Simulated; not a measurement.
Species: K. Configuration: [Ar] 5s1 (not the ground configuration).

Calculated with a radial shooting solver on a logarithmic mesh with Libxc functionals: scalar-relativistic Kohn-Sham, PW91, spin-unpolarised, spherical densities, finite nucleus; Fermi nuclear charge, rms radius 3.4349 fm.

Energy parts (hartree):
total: -602.20638
kinetic: 605.80152
electron-nucleus: -1430.82926
Hartree: 256.33529
exchange-correlation: -33.51393

Orbitals (lengths in bohr, moments of r in powers of bohr; r(90%) holds 90 % of the orbital's charge):
orbital,occ.,eigenvalue (hartree),r(90%)
1s,2,-129.6027,0.145
2s,2,-13.11123,0.605
2p,6,-10.42304,0.579
3s,2,-1.41834,1.91
3p,6,-0.81038,2.22
5s,1,-0.04286,15.7

The highest occupied level is 5s at -1.166 eV. Summed over all electrons, <r^2> = 158.5 bohr^2, which gives a Langevin (diamagnetic) susceptibility term of -126 x 10^-6 cm^3/mol.

Timing: the run behind this needed 0.15 s of wall time on one thread (processor not recorded).
